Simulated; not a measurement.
Cm3+, configuration [Rn] 5f6 7s1 (not the ground configuration). Calculated with a radial shooting solver on a logarithmic mesh with Libxc functionals: scalar-relativistic Kohn-Sham, PBE, spin-polarised, spherical densities, finite nucleus; open shells are filled with parallel spins first (spin-orbit coupling, left out, can overturn this in heavy ions); Fermi nuclear charge, rms radius 5.8153 fm.

Normalised radial functions P(r) = r R(r), r in bohr:

```
   r/bohr * 6s up, o 6s down, + 5f down (the largest magnitude, 0.998, reaches the edge; | marks zero, & curves that meet)
 0.001324                             +  &
 0.002122                             +  &
 0.003376                             +   &
 0.005369                             +   &
 0.008538                             +  &
  0.01369                             &
  0.02177                         &   +
  0.03462                       &     +
  0.05507                            &|+
  0.08828                             |   +  &
   0.1404                             |  &      +
   0.2233                  &          |             +
   0.3552                             |   &+
   0.5694             +               |             &
   0.9056  +        &                 |
     1.44   &     +                   |
    2.291                     &       |
    3.672                            &*
     5.84                             &
    9.289                             &
```

6s up: eigenvalue -86.892 eV, 5 radial nodes at r = 0.0142, 0.0591, 0.152, 0.333, 0.716 bohr, <r> = 1.32 bohr, 90 % of the charge inside 1.87 bohr. 6s down: eigenvalue -83.315 eV, 5 radial nodes at r = 0.0142, 0.0591, 0.152, 0.333, 0.715 bohr, <r> = 1.33 bohr, 90 % of the charge inside 1.88 bohr. 5f down (empty): eigenvalue -34.529 eV, 1 radial node at r = 0.400 bohr, <r> = 1.17 bohr, 90 % of the charge inside 1.84 bohr.

Timing: the calculation behind this needed 0.32 s of wall time on one thread (processor not recorded).
